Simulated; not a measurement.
Reaction (substitution at a C–Si bond): `C=C[Si](F)(Cl)Cl` + `CCO` → `C=COCC` + `F[SiH](Cl)Cl`

Gas-phase electronic energies from the program, PBE0-D4/def2-TZVP geometries. CBS: MP2 limit from def2 TZ/QZ plus the TZ coupled-cluster correction, frozen cores. DFT in def2-TZVPP. HSE06 is defined as in plane-wave codes. Each species was taken in one conformer, which may not be the lowest.

```json
{"level": "r2SCANh-D4", "ΔE (kJ/mol)": "45.2", "difference from CCSD(T)/CBS": "-8.1"}
{"level": "HSE06-D4", "ΔE (kJ/mol)": "47.3", "difference from CCSD(T)/CBS": "-6.0"}
{"level": "r2SCAN", "ΔE (kJ/mol)": "43.1", "difference from CCSD(T)/CBS": "-10.2"}
{"level": "r2SCANh", "ΔE (kJ/mol)": "44.5", "difference from CCSD(T)/CBS": "-8.8"}
{"level": "HSE06", "ΔE (kJ/mol)": "44.8", "difference from CCSD(T)/CBS": "-8.5"}
{"level": "LC-ωPBE", "ΔE (kJ/mol)": "45.7", "difference from CCSD(T)/CBS": "-7.6"}
{"level": "RPA@PBE/def2-TZVPP", "ΔE (kJ/mol)": "46.7", "difference from CCSD(T)/CBS": "-6.6"}
{"level": "MP2/def2-TZVPP", "ΔE (kJ/mol)": "52.6", "difference from CCSD(T)/CBS": "-0.7"}
{"level": "CCSD(T)/def2-TZVPP", "ΔE (kJ/mol)": "50.6", "difference from CCSD(T)/CBS": "-2.7"}
{"level": "MP2/CBS(def2)", "ΔE (kJ/mol)": "55.3", "difference from CCSD(T)/CBS": "2.0"}
{"level": "CCSD(T)/CBS", "ΔE (kJ/mol)": "53.3", "difference from CCSD(T)/CBS": "0"}
```

Largest T1 diagnostic among the species: 0.012.

At CCSD(T), def2-SVP lies −15.2 kJ/mol from the extrapolated value and def2-TZVPP −2.7 kJ/mol. From PBE to PBE0 (25 % exact exchange), in def2-TZVPP and without D4, ΔE moves by +4.3 kJ/mol.

CCSD(T)/CBS has its own doubt, a few kJ/mol and more with outer-core shells, so smaller differences from it don't rank the levels.

Wall times of runs on species here (5 to 13 atoms): LC-wPBE/def2-TZVPP single point, 1.9 s on 4 threads; PBE0-D4/def2-TZVPP single point (4 runs), 1.9 to 2.9 s each on 2 to 4 threads; PBE0-D4/def2-TZVP relaxation (4 runs), 12 to 25 s each on 2 to 4 threads; PBE0-D4/def2-TZVP vibrational analysis (4 runs), 53 s to 2.7 min each on 2 to 4 threads. They ran on Arm Neoverse V1 or Intel Xeon 6975P-C (where recorded). Some hosts were shared, so the times are rough. The program was a development build.
